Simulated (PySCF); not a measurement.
Isomers of C10H18, from PySCF, PBE0-D3(BJ)/def2-SVP geometry optimisation, gas phase. One conformer each, no zero-point energy, no frequencies.

Question: Which isomer lies lower at this level?
A. `[CH3:1][C:2]([CH3:3])([CH3:4])[C@@H:5]1[CH2:6][C@@H:7]1[CH:8]1[CH2:9][CH2:10]1` with C6–C7–C8–C9 10°: A = 2368, B = 841.5, C = 789.9 MHz, dipole 0.10 D
B. `[CH2:1]1[CH2:2][CH2:3][C@H:4]2[CH2:5][CH2:6][CH2:7][CH2:8][C@@H:9]2[CH2:10]1` with C10–C1–C2–C3 -55°, C1–C2–C3–C4 55°, C2–C3–C4–C5 180°, C3–C4–C5–C6 180° (trans-decalin): A = 2438, B = 1019, C = 771.6 MHz, dipole 0.00 D

Answer: B. That is trans-decalin, `C1CC[C@H]2CCCC[C@@H]2C1`, 58.5 kcal/mol below the other.

```csv
SMILES,mapped SMILES,E (Eh),relative (kcal/mol),relative (kJ/mol),dipole (D)
C1CC[C@H]2CCCC[C@@H]2C1,[CH2:1]1[CH2:2][CH2:3][C@H:4]2[CH2:5][CH2:6][CH2:7][CH2:8][C@@H:9]2[CH2:10]1,-391.21278,0.0,0.0,0.00
CC(C)(C)[C@@H]1C[C@@H]1C1CC1,[CH3:1][C:2]([CH3:3])([CH3:4])[C@@H:5]1[CH2:6][C@@H:7]1[CH:8]1[CH2:9][CH2:10]1,-391.11960,58.5,244.6,0.10
```

As drawn, the higher has a three-membered ring and a quaternary carbon, which the lower lacks.

Timing: of two timed runs behind this (PBE0-D3(BJ)/def2-SVP geometry optimisation; inputs of 28 atoms), the shorter needed 2.4 min of wall time and the longer 6.8 min, on one thread (processor not recorded).
